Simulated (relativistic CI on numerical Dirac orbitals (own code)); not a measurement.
Radial Dirac CI calculation of Sg.

Command:

```sh
python run_levels.py task.json out
```

Input:

```
atom Sg  Z=106  charge=0  electrons=106
nucleus A=269  rms_radius_fm=5.9666
hamiltonian dirac-coulomb  breit=on  qed=on  c_scale=1
orbitals kli  potential=per-configuration
slater_scale 1
correlation none
mixing on
grid step=0.0125 r_max=323.6
scf mixing=0.4 start=green max_iterations=150 tolerance=2e-08 node_fill=0.05
configurations
  [Rn] 5f14 6d4 7s2
  [Rn] 5f14 6d3 7s2 7p
  [Rn] 5f14 6d5 7s
end
```

Output:

```
SCF 1: [Rn] 5f14 6d4 7s2
 iter      energy (Ha)   residual   last orbital (Ha)
    1    -40692.749228   2.52e+00     -0.53666
    2    -40719.647845   1.11e+00     -0.28747
    3    -40722.614782   5.77e-01     -0.34144
    4    -40723.604223   7.49e-02     -0.38095
    5    -40723.626737   1.11e-02     -0.38372
    6    -40723.629494   1.95e-03     -0.38536
    7    -40723.629830   5.69e-04     -0.38590
    8    -40723.629844   4.35e-04     -0.38576
    9    -40723.629915   6.44e-05     -0.38587
   10    -40723.629904   5.07e-06     -0.38589
   11    -40723.629904   9.33e-07     -0.38589
   12    -40723.629904   2.41e-08     -0.38589
   13    -40723.629904   1.62e-08     -0.38589
SCF 2: [Rn] 5f14 6d3 7s2 7p
 iter      energy (Ha)   residual   last orbital (Ha)
    1    -40693.678393   2.51e+00     -0.16659
    2    -40719.575520   1.12e+00     -0.12014
    3    -40722.622329   5.53e-01     -0.13357
    4    -40723.537316   6.82e-02     -0.14402
    5    -40723.551528   1.10e-02     -0.14126
    6    -40723.557502   7.36e-03     -0.14215
    7    -40723.555454   4.25e-03     -0.14160
    8    -40723.556656   1.22e-03     -0.14171
    9    -40723.556503   3.31e-04     -0.14166
   10    -40723.556438   3.32e-06     -0.14166
   11    -40723.556437   4.19e-07     -0.14166
   12    -40723.556437   1.61e-08     -0.14166
SCF 3: [Rn] 5f14 6d5 7s
 iter      energy (Ha)   residual   last orbital (Ha)
    1    -40691.916796   2.53e+00     -0.53666
    2    -40719.521850   1.11e+00     -0.27646
    3    -40722.469418   5.89e-01     -0.33120
    4    -40723.484407   9.22e-02     -0.35222
    5    -40723.518564   1.57e-02     -0.35681
    6    -40723.520298   7.15e-03     -0.35666
    7    -40723.521901   1.97e-03     -0.35769
    8    -40723.521879   1.36e-03     -0.35756
    9    -40723.521692   1.91e-04     -0.35730
   10    -40723.521715   4.34e-06     -0.35736
   11    -40723.521716   6.45e-07     -0.35736
   12    -40723.521716   2.44e-08     -0.35736
   13    -40723.521716   1.31e-08     -0.35736
orbital energies (Ha): 5f5/2 -1.2900  5f7/2 -1.1564  6s -3.4341  6p1/2 -2.3378  6p3/2 -1.4177  6d3/2 -0.2991  6d5/2 -0.2494  7s -0.3859
configuration averages (Ha): Dirac-Coulomb, Breit, QED
  6d4 7s2                     -40723.629904   64.052471   46.126394
  6d3 7s2 7p                  -40723.556437   64.053134   46.126881
  6d5 7s                      -40723.521716   64.051640   46.125050
levels: no., configuration, term, J, E (cm-1), weight
   1 6d4 7s2                5D   0                0.0  0.63
   2 6d4 7s2                5D   1             2652.2  0.81
   3 6d4 7s2                5D   2             5100.8  0.85
   4 6d3 7s2 7p             5G*  2             6733.9  0.69
   5 6d4 7s2                5D   3             7172.0  0.78
   6 6d5 7s                 7S   3             8643.8  0.92
   7 6d4 7s2                5D   4             8977.9  0.61
   8 6d4 7s2                3P   0            11891.5  0.40
   9 6d3 7s2 7p             5G*  3            12481.1  0.77
  10 6d3 7s2 7p             3D*  1            13077.7  0.47
  11 6d4 7s2                3H   4            14611.6  0.46
  12 6d3 7s2 7p             3D*  2            15015.3  0.35
  13 6d4 7s2                3G   3            16127.3  0.60
  14 6d4 7s2                3F   2            16864.8  0.38
lowest total energy -40613.578653 Ha
end: converged
```

With so few configurations and no correlation, terms lie too far apart (by 10 to 50 % or more near neutrality), their order can be wrong, and levels of other configurations are missing. Terms and fine structure of an open d or f shell near neutrality can be off by tens of per cent either way.
